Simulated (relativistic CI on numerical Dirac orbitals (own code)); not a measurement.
## Inner-shell lines of Cm67+

Calculated at this level of theory: Dirac-Coulomb-Breit CI, separate exchange-only KLI orbitals for each configuration, model QED (radiative potential, 1s self-energy scaled to tabulated hydrogen-like ionisation energies), unscaled Slater integrals (own radial code, finite nucleus).

Configuration list (outside the closed core 2s2 2p6 3s2 3p6 3d10): 1s²4s, 1s4s4p, 1s4s5p, 1s4p5p, 1s²4p, 1s4p². Levels of other configurations are missing.

The table holds the strongest lines. The upper levels have an inner-shell vacancy. Auger decay, open to those above the ionisation limit, is not computed, and radiative decays to configurations outside the model are missing too. Absolute energies can be off by a few tenths of a per cent, so close lines can change order. LS names give the leading component, which can be well under half, for lower levels too. Brackets number the levels in order of energy.

```tsv
E (eV)	Upper	Lower	A (s⁻¹)	gA (s⁻¹)
127614.3	1s4s4p ⁴P°3/2 [5]	1s²4s ²S1/2 [1]	1.92e+15	7.67e+15
127618.7	1s4p² ⁴P1/2 [7]	1s²4p ²P°1/2 [2]	2.98e+15	5.97e+15
127624.0	1s4p² ⁴P3/2 [12]	1s²4p ²P°3/2 [3]	1.60e+15	6.41e+15
127626.6	1s4p² ²P1/2 [13]	1s²4p ²P°3/2 [3]	2.00e+15	3.99e+15
127627.6	1s4p² ²D5/2 [14]	1s²4p ²P°3/2 [3]	1.97e+15	1.18e+16
128033.9	1s4p² ²P1/2 [13]	1s²4p ²P°1/2 [2]	4.50e+15	8.99e+15
128039.7	1s4s4p ²P°3/2 [9]	1s²4s ²S1/2 [1]	4.49e+15	1.80e+16
128046.2	1s4p² ²D3/2 [15]	1s²4p ²P°1/2 [2]	3.64e+15	1.45e+16
128048.8	1s4p² ⁴P5/2 [16]	1s²4p ²P°3/2 [3]	1.16e+15	6.95e+15
128055.9	1s4p² ²P3/2 [17]	1s²4p ²P°3/2 [3]	6.68e+15	2.67e+16
128057.4	1s4s4p ²P°1/2 [10]	1s²4s ²S1/2 [1]	4.33e+15	8.66e+15
128066.0	1s4p² ²S1/2 [18]	1s²4p ²P°3/2 [3]	3.36e+15	6.73e+15
129651.1	1s4p5p ²D5/2 [33]	1s²4p ²P°3/2 [3]	9.10e+14	5.46e+15
129833.9	1s4p5p ²P3/2 [30]	1s²4p ²P°1/2 [2]	9.22e+14	3.69e+15
129834.9	1s4p5p ²P1/2 [31]	1s²4p ²P°1/2 [2]	2.20e+15	4.39e+15
129843.0	1s4p5p ²D3/2 [32]	1s²4p ²P°1/2 [2]	1.28e+15	5.10e+15
129843.1	1s4s5p ²P°3/2 [26]	1s²4s ²S1/2 [1]	1.41e+15	5.65e+15
129845.4	1s4s5p ²P°1/2 [27]	1s²4s ²S1/2 [1]	2.17e+15	4.35e+15
129853.5	1s4p5p ²D5/2 [40]	1s²4p ²P°3/2 [3]	1.94e+15	1.16e+16
129860.1	1s4p5p ²P3/2 [42]	1s²4p ²P°3/2 [3]	1.42e+15	5.66e+15
```

The calculation behind this took 0.37 s on one thread (processor not recorded).
